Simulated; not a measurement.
The numbers below are computed, except where a source is named.
Mn3+, 22 electrons, occupied as [Ar] 3d4 (the NIST ground configuration).

Level of theory: non-relativistic Kohn-Sham, PBE, spin-unpolarised, spherical densities, point nucleus (a radial shooting solver on a logarithmic mesh with Libxc functionals).

Energy parts (hartree):
part                       energy
total                 -1148.47734
kinetic                1147.60101
electron-nucleus      -2699.79545
Hartree                 454.30992
exchange-correlation    -50.59281

Orbitals (lengths in bohr, moments of r in powers of bohr; <r^-3> diverges for s and p1/2):
| orbital | occ. | eigenvalue (hartree) | <r^-3> | <r^4> | <r> |
|---|---|---|---|---|---|
| 1s | 2 | -235.5919 | - | 0.00006599 | 0.06157 |
| 2s | 2 | -28.29295 | - | 0.01545 | 0.2824 |
| 2p | 6 | -24.44550 | 404.4 | 0.01166 | 0.2482 |
| 3s | 2 | -4.41291 | - | 1.118 | 0.8519 |
| 3p | 6 | -3.30549 | 50.84 | 1.493 | 0.8918 |
| 3d | 4 | -1.52296 | 4.804 | 4.071 | 1.041 |
| 4s | 0 | -1.09878 | - | 57.38 | 2.354 |
| 4p | 0 | -0.85810 | 6.190 | 96.69 | 2.669 |

The highest occupied level is 3d at -41.442 eV. Summed over all electrons, <r^2> = 13.35 bohr^2, which gives a Langevin (diamagnetic) susceptibility term of -10.6 x 10^-6 cm^3/mol. The electron density at the nucleus is 1.057e+04 e/bohr^3.

The calculation behind this took 0.1 s (wall time) on one thread (processor not recorded).
